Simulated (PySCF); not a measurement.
Cost against size for one kind of job: GIAO PBE0/pcSseg-1 NMR shielding, non-relativistic, gas phase in PySCF; work: shieldings, charges and field gradients. Hardware: Arm Neoverse N1, one thread (shared host). Other jobs ran on the host; a repeat could differ by tens of per cent or more.

```
          species (SMILES)  atoms  electrons  basis functions  SCF cycles  wall time
                 C=CC[P-]C     13         48              132          14       23 s
       B/C=C\[SiH2]O[SiH3]     15         62              161          14       34 s
C[Si@](Cl)([GeH3])[SiH2]Cl     14        108              194          11          ?
     N#CC[Se][Se][SiH2]C#N     12        118              211          13       77 s
        B[C@@H](CC)OB(C)OC     23         70              223          14       79 s
```

Task: Estimate the withheld figures.

Result: `C[Si@](Cl)([GeH3])[SiH2]Cl`: 60 s.

---

Cost against size for one kind of job: PySCF, GIAO PBE0/pcSseg-1 NMR shielding, non-relativistic, gas phase; work: shieldings, charges and field gradients. Hardware: an Arm Neoverse V1 with one thread (shared host). Other jobs ran on the host; a repeat could differ by tens of per cent or more.

```tsv
species (SMILES)	atoms	electrons	basis functions	SCF cycles	wall time
CC(C)c1ccsn1	17	68	188	15	25 s
CS[Si@H](O)CCC=O	18	80	200	14	?
C/C(F)=C/C(C)(C)C	21	64	201	14	33 s
C[B-](C)(C)[P+](F)(F)P	19	82	205	13	?
C#CCC(=O)N[C@H](C)C=C	21	74	225	16	49 s
```

Estimate the withheld figures.

`CS[Si@H](O)CCC=O`: 39 s; `C[B-](C)(C)[P+](F)(F)P`: 36 s.

Which species took longest, and how many times the shortest run?

`C#CCC(=O)N[C@H](C)C=C`, at 49 s: about 2 times the shortest (25 s).
